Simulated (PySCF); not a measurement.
Species: Ge(OH)Cl3.
Structure used (PBE0-D3(BJ)/def2-SVP), in Å, numbered top down from 1:
```xyz
6
Cl3GeHO angstrom
Ge    -0.059   -0.158   -0.294
O     -0.074   -0.049    1.449
H      0.366    0.745    1.777
Cl     1.941   -0.210   -1.032
Cl    -1.026    1.519   -1.185
Cl    -1.086   -1.944   -0.784
```

Computed at PBE0/pcSseg-1 (pcSseg-2 on Ge) (PySCF, non-relativistic), with Q(73Ge) = −0.196 b, Q(17O) = −0.0256 b, Q(35Cl) = −0.0817 b: Ge1, 73Ge (I = 9/2): χzz = 29.37 MHz, η = 0.017; O2, 17O (I = 5/2): χzz = 8.718 MHz, η = 0.998; Cl4, 35Cl (I = 3/2): χzz = -52.07 MHz, η = 0.044; Cl6, 35Cl (I = 3/2): χzz = -54.57 MHz, η = 0.009.

Q: Where would the pure quadrupole (NQR) lines of 73Ge at Ge1 fall for the rigid, isolated species?

A: From the eigenvalues of H = χ/[4I(2I − 1)] × [3Iz² − I(I + 1) + η(Ix² − Iy²)], steps between neighbouring levels, labelled as for η = 0: ±1/2↔±3/2 1.227 MHz, ±3/2↔±5/2 2.447 MHz, ±5/2↔±7/2 3.671 MHz, ±7/2↔±9/2 4.895 MHz (germanium bonded to 3 Cl and O).

Q: Find the zero-field quadrupole resonance frequencies of 17O at O2.

A: From the eigenvalues of H = χ/[4I(2I − 1)] × [3Iz² − I(I + 1) + η(Ix² − Iy²)], steps between neighbouring levels, labelled as for η = 0: ±1/2↔±3/2 2.303 MHz, ±3/2↔±5/2 2.307 MHz (oxygen bonded to Ge and H).

Q: Find the zero-field quadrupole resonance frequencies of 35Cl at Cl4.

A: From ν = (|χ|/2)√(1 + η²/3): ν = 26.04 MHz (chlorine bonded to Ge). For 37Cl the ratio of quadrupole moments, 0.7881, gives 20.53 MHz.

Q: Where would the pure quadrupole (NQR) lines of 35Cl at Cl6 fall for the rigid, isolated species?

A: From ν = (|χ|/2)√(1 + η²/3): ν = 27.28 MHz (chlorine bonded to Ge). For 37Cl the ratio of quadrupole moments, 0.7881, gives 21.50 MHz.

Q: Apply the simplest Townes–Dailey estimate (no s hybridisation, no π bonding), ionic character = 1 − χzz/χ0, where χ0 is the coupling for one missing p electron along the bond: −109.74 MHz for 35Cl.

A: Cl4 on Ge1: 1 − (-52.07)/(-109.74) = 0.53; Cl6 on Ge1: 1 − (-54.57)/(-109.74) = 0.50. In this model a purely covalent bond gives χ0 and a free halide ion gives zero; s hybridisation or π bonding, where present, is counted here as ionic character.

In a crystal, neighbours and librations shift these lines. The calculation is non-relativistic, for germanium too. These gradients aren't converged with respect to the basis.

Cost: the PBE0/pcSseg-1 Ge:pcSseg-2 NMR shielding run behind this (6 atoms in its input) took 45 s of wall time on one thread of AMD EPYC, with a peak memory of 0.95 GiB. The host was shared with other jobs.
